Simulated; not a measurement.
`C=CC[SiH](OC)OC`, charge 0, multiplicity 1.

Give a relaxed structure at PBE0-D4/def2-TZVP (the Gaussian-basis code of the program). (Best estimate.)

Computed: 
Cartesian coordinates in Å:
```
C 2.358 2.143 -0.290
C 2.086 0.846 -0.370
C 1.084 0.224 -1.279
Si -0.494 -0.145 -0.354
O -0.223 -0.976 1.033
C -0.097 -0.413 2.315
O -1.410 -1.064 -1.346
C -2.681 -1.558 -0.991
H 1.874 2.866 -0.940
H 3.079 2.526 0.422
H 2.598 0.164 0.306
H 0.839 0.887 -2.115
H 1.454 -0.718 -1.697
H -1.201 1.115 0.021
H -0.674 0.513 2.412
H 0.950 -0.189 2.541
H -0.465 -1.132 3.051
H -3.362 -0.749 -0.702
H -2.611 -2.269 -0.161
H -3.104 -2.070 -1.857
```
This is one stationary point; other conformers may exist.

Wall-clock time of a run on this molecule (20 atoms): PBE0-D4/def2-TZVP relaxation, 71 s. It ran on one NVIDIA H100 GPU, with 3 threads (processor not recorded). The GPU was shared, so the time is rough. The program was a development build.
